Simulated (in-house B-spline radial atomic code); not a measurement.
Ionising the fermium ion Fm⁷⁺ with different functionals

Computed with a B-spline radial code for spherical atoms: scalar-relativistic (spin-free X2C) Hamiltonian, Fermi nucleus of rms radius 5.88517 fm, spin-polarised at highest spin, spherical fractional occupations for the functionals, and exact exchange of hybrids averaged over the configuration. The ionisation energy is the difference of two self-consistent energies, [Rn] 5f7 → [Rn] 5f6, without Breit or QED terms; ε is the level of the shell that loses the electron (its least bound occupied spin orbital). There is no spin-orbit coupling in this Hamiltonian.

```
   method                    rung  ΔSCF (eV)  -ε(5f) (eV)
     PBE0           global hybrid     120.98       113.78
    B3LYP           global hybrid     120.78       112.95
    TPSSh           global hybrid     120.95       111.88
BHandHLYP           global hybrid     120.67       116.64
  r2SCAN0           global hybrid     121.56       114.41
    B97-1           global hybrid     120.82       113.11
    HSE06  range-separated hybrid     120.95       113.35
    wB97X  range-separated hybrid     120.72       116.01
CAM-B3LYP  range-separated hybrid     120.68       114.91
  LC-wPBE  range-separated hybrid     120.78       115.98
```

(1) Among the functionals, which spreads more, the ΔSCF values or the orbital energies?

(2) How do they compare with the NIST value?

## Answers

(1) The orbital energies: ΔSCF values span about 0.89 eV and the orbital energies 4.76 eV; here energy differences depend much less on the functional than eigenvalues do.

(2) NIST lists 120 eV ± 2.1 (tabulated theory, ground level to ground level). Errors run from +0.67 to +1.56 eV; all lie within about twice that uncertainty, so the table can't rank the methods.

Run times: 10 timed runs behind this needed 0.41 to 2.1 s of wall time each (median 0.59 s), on one thread (processor not recorded).
